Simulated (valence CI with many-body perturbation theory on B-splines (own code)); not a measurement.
**Forbidden lines of Hs35+**

Method: relativistic CI+MBPT: five valence electrons over a frozen Dirac-Fock core [Xe] 4f14, a basis of 7 s, 7 p, 8 d, 6 f, 4 g, 1 h functions for each j, with the one-electron correlation potential Σ1, the two-electron term Σ2, the three-electron term Σ3, Breit, model QED; selected CI, second order for the rest (own B-spline code, finite nucleus).

The last digits are not significant, and no measured levels were compared; by estimate large intervals hold to a few tenths of a per cent, small ones and those within an open d or f shell to about a per cent. The list stops below the first excitations out of the core. Only levels of the ground parity were solved; by the run's estimate the other parity begins above the list, which can be wrong where configurations are misplaced.

Lines 51 to 100 of 120 in falling wavelength, among levels below 965630 cm⁻¹, chosen from the decays that carry over 1 % of a level's rate. Wavelengths and rates use the calculated energies. Electric multipoles are in the length gauge, E1 and E2 with the static RPA response of the core. S is in atomic units (e²a₀⁴ for E2 and M2, e²a₀⁶ for E3), for M1 in squared Bohr magnetons. Weak lines are less certain than strong ones. Lines between different terms over intervals too small for the method are left out, as are lines whose strength nearly cancels. The highest levels of a list are the least certain.

Levels are named by their leading jj configuration (3d3/2^4 stands for four electrons in 3d with j = 3/2), which in mixed levels can hold well under half, so a name can repeat and another be missing. Letters in brackets count levels of one name in rising energy.

```
λ vac (nm)                        Upper                        Lower  Type   A (s⁻¹)  S (a.u.)
     40.12    (5d3/2 5d5/2^4) J=7/2 [a]  (5d3/2^2 5d5/2^3) J=5/2 [b]    M1  1.01e+05  1.93e+00
     40.10    (5d3/2 5d5/2^4) J=5/2 [a]  (5d3/2^2 5d5/2^3) J=7/2 [a]    M1  1.48e+05  2.12e+00
     40.07        (5d3/2 5d5/2^4) J=9/2  (5d3/2^2 5d5/2^3) J=7/2 [b]    M1  5.93e+04  1.41e+00
     40.01  (5d3/2^3 5d5/2^2) J=3/2 [a]        (5d3/2^4 5d5/2) J=5/2    M1  3.07e+05  2.92e+00
     39.95     (5d3/2^2 5d5/2^3) J=13/2     (5d3/2^3 5d5/2^2) J=11/2    M1  4.79e+04  1.58e+00
     39.42        (5d3/2 5d5/2^4) J=9/2  (5d3/2^2 5d5/2^3) J=9/2 [b]    M1  1.89e+05  4.29e+00
     39.31    (5d3/2 5d5/2^4) J=3/2 [a]  (5d3/2^2 5d5/2^3) J=5/2 [b]    M1  8.63e+04  7.77e-01
     39.25  (5d3/2^2 5d5/2^3) J=7/2 [b]  (5d3/2^3 5d5/2^2) J=5/2 [b]    M1  6.12e+03  1.10e-01
     39.16  (5d3/2^2 5d5/2^3) J=3/2 [a]  (5d3/2^3 5d5/2^2) J=3/2 [a]    M1  2.82e+05  2.51e+00
     39.06    (5d3/2 5d5/2^4) J=3/2 [a]  (5d3/2^2 5d5/2^3) J=3/2 [a]    M1  3.14e+05  2.78e+00
     38.99    (5d3/2 5d5/2^4) J=5/2 [b]  (5d3/2^2 5d5/2^3) J=3/2 [b]    M1  1.05e+05  1.39e+00
     38.91  (5d3/2^2 5d5/2^3) J=5/2 [b]  (5d3/2^3 5d5/2^2) J=3/2 [a]    M1  4.74e+04  6.22e-01
     38.84  (5d3/2^2 5d5/2^3) J=5/2 [c]  (5d3/2^3 5d5/2^2) J=5/2 [b]    M1  1.14e+04  1.49e-01
     38.76  (5d3/2^2 5d5/2^3) J=3/2 [b]  (5d3/2^3 5d5/2^2) J=5/2 [b]    M1  8.83e+04  7.63e-01
     38.62  (5d3/2^2 5d5/2^3) J=9/2 [b]      (5d3/2^3 5d5/2^2) J=9/2    M1  2.14e+05  4.57e+00
     38.47       (5d3/2 5d5/2^4) J=11/2     (5d3/2^2 5d5/2^3) J=13/2    M1  6.75e+04  1.71e+00
     38.34  (5d3/2^2 5d5/2^3) J=5/2 [b]  (5d3/2^3 5d5/2^2) J=7/2 [a]    M1  1.11e+05  1.39e+00
     38.13    (5d3/2 5d5/2^4) J=3/2 [a]  (5d3/2^2 5d5/2^3) J=1/2 [a]    M1  2.22e+05  1.83e+00
     38.01  (5d3/2^2 5d5/2^3) J=7/2 [b]      (5d3/2^3 5d5/2^2) J=9/2    M1  6.54e+04  1.07e+00
     38.00  (5d3/2^2 5d5/2^3) J=1/2 [b]      (5d3/2^3 5d5/2^2) J=1/2    M1  1.41e+05  5.73e-01
     37.88      (5d3/2^3 5d5/2^2) J=9/2        (5d3/2^4 5d5/2) J=5/2    E2  4.13e+02  2.88e-02
     37.75    (5d3/2 5d5/2^4) J=7/2 [a]  (5d3/2^2 5d5/2^3) J=9/2 [a]    M1  2.02e+05  3.23e+00
     37.67  (5d3/2^2 5d5/2^3) J=7/2 [a]  (5d3/2^3 5d5/2^2) J=5/2 [a]    M1  8.82e+04  1.40e+00
     37.63  (5d3/2^2 5d5/2^3) J=7/2 [c]  (5d3/2^3 5d5/2^2) J=7/2 [b]    M1  8.14e+04  1.29e+00
     37.10  (5d3/2^2 5d5/2^3) J=9/2 [b]     (5d3/2^3 5d5/2^2) J=11/2    M1  6.91e+04  1.31e+00
     36.82    (5d3/2 5d5/2^4) J=5/2 [a]  (5d3/2^2 5d5/2^3) J=5/2 [a]    M1  6.88e+05  7.64e+00
     36.73  (5d3/2^3 5d5/2^2) J=5/2 [b]        (5d3/2^4 5d5/2) J=5/2    M1  4.02e+03  4.43e-02
     36.73  (5d3/2^3 5d5/2^2) J=5/2 [b]        (5d3/2^4 5d5/2) J=5/2    E2  1.76e+03  6.31e-02
     36.72       (5d3/2 5d5/2^4) J=11/2  (5d3/2^2 5d5/2^3) J=9/2 [a]    M1  8.81e+04  1.94e+00
     36.68    (5d3/2 5d5/2^4) J=7/2 [a]  (5d3/2^2 5d5/2^3) J=7/2 [a]    M1  1.74e+05  2.55e+00
     36.54  (5d3/2^2 5d5/2^3) J=3/2 [c]  (5d3/2^3 5d5/2^2) J=3/2 [b]    M1  5.25e+04  3.79e-01
     36.33       (5d3/2 5d5/2^4) J=11/2     (5d3/2^2 5d5/2^3) J=11/2    M1  2.79e+05  5.95e+00
     36.27  (5d3/2^2 5d5/2^3) J=7/2 [c]  (5d3/2^3 5d5/2^2) J=5/2 [b]    M1  3.60e+04  5.10e-01
     36.13  (5d3/2^2 5d5/2^3) J=9/2 [b]  (5d3/2^3 5d5/2^2) J=7/2 [a]    M1  5.89e+04  1.03e+00
     35.75  (5d3/2^2 5d5/2^3) J=5/2 [c]  (5d3/2^3 5d5/2^2) J=3/2 [a]    M1  5.94e+04  6.04e-01
     35.74    (5d3/2 5d5/2^4) J=5/2 [b]  (5d3/2^2 5d5/2^3) J=5/2 [b]    M1  1.42e+05  1.44e+00
     35.68  (5d3/2^2 5d5/2^3) J=3/2 [b]  (5d3/2^3 5d5/2^2) J=3/2 [a]    M1  3.99e+04  2.69e-01
     35.60  (5d3/2^2 5d5/2^3) J=7/2 [b]  (5d3/2^3 5d5/2^2) J=7/2 [a]    M1  4.23e+03  5.66e-02
     35.54    (5d3/2 5d5/2^4) J=5/2 [b]  (5d3/2^2 5d5/2^3) J=3/2 [a]    M1  4.76e+04  4.75e-01
     35.51      (5d3/2^3 5d5/2^2) J=1/2        (5d3/2^4 5d5/2) J=5/2    E2  1.17e+03  1.18e-02
     35.44  (5d3/2^3 5d5/2^2) J=7/2 [b]        (5d3/2^4 5d5/2) J=5/2    M1  5.31e+03  7.01e-02
     35.27  (5d3/2^2 5d5/2^3) J=5/2 [c]  (5d3/2^3 5d5/2^2) J=7/2 [a]    M1  1.31e+05  1.28e+00
     35.22  (5d3/2^2 5d5/2^3) J=7/2 [c]      (5d3/2^3 5d5/2^2) J=9/2    M1  7.80e+04  1.01e+00
     35.04        (5d3/2 5d5/2^4) J=9/2  (5d3/2^2 5d5/2^3) J=9/2 [a]    M1  6.02e+03  9.60e-02
     35.00  (5d3/2^2 5d5/2^3) J=9/2 [c]  (5d3/2^3 5d5/2^2) J=7/2 [b]    M1  8.37e+04  1.33e+00
     34.99  (5d3/2^2 5d5/2^3) J=5/2 [d]  (5d3/2^3 5d5/2^2) J=3/2 [b]    M1  8.31e+04  7.92e-01
     34.82  (5d3/2^2 5d5/2^3) J=3/2 [a]  (5d3/2^3 5d5/2^2) J=5/2 [a]    M1  1.58e+05  9.86e-01
     34.68        (5d3/2 5d5/2^4) J=9/2     (5d3/2^2 5d5/2^3) J=11/2    M1  5.92e+04  9.16e-01
     34.62  (5d3/2^2 5d5/2^3) J=5/2 [b]  (5d3/2^3 5d5/2^2) J=5/2 [a]    M1  3.80e+03  3.51e-02
     34.12        (5d3/2 5d5/2^4) J=9/2  (5d3/2^2 5d5/2^3) J=7/2 [a]    M1  8.74e+04  1.29e+00
```

The run behind this took 5.2 min of wall time on one thread of Arm Neoverse V1. The host was shared, so the time is rough.
